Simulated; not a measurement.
Task: Th34+, configuration [Kr] 4d10 4f10. All-electron calculation, Dirac Kohn-Sham, relativistic LDA (MacDonald-Vosko exchange, VWN5 correlation), spin-unpolarised, spherical densities, finite nucleus; open shells fill j = l - 1/2 first; Fermi nuclear charge, rms radius 5.7848 fm. Program: a radial shooting solver on a logarithmic mesh with Libxc functionals.

Spin-orbit splittings of the eigenvalues, e(l+1/2) - e(l-1/2), with zeta = 2 splitting/(2l+1) and mean radii in bohr:

| shell | occ. | splitting (eV) | zeta (eV) | <r> j=l-1/2 | <r> j=l+1/2 |
|---|---|---|---|---|---|
| 2p | 6 | 3383 | 2255 | 0.04767 | 0.05756 |
| 3p | 6 | 780.0 | 520.0 | 0.1432 | 0.1608 |
| 3d | 10 | 161.5 | 64.62 | 0.1387 | 0.1440 |
| 4p | 6 | 215.2 | 143.5 | 0.3225 | 0.3545 |
| 4d | 10 | ? | ? | 0.3474 | 0.3565 |
| 4f | 10 | 11.57 | 3.307 | 0.3353 | 0.3394 |

Estimate the 4d splitting.

Result: 41.75 eV (zeta = 16.70 eV).

Timing: the calculation behind this took 0.12 s of wall time on one thread (processor not recorded).
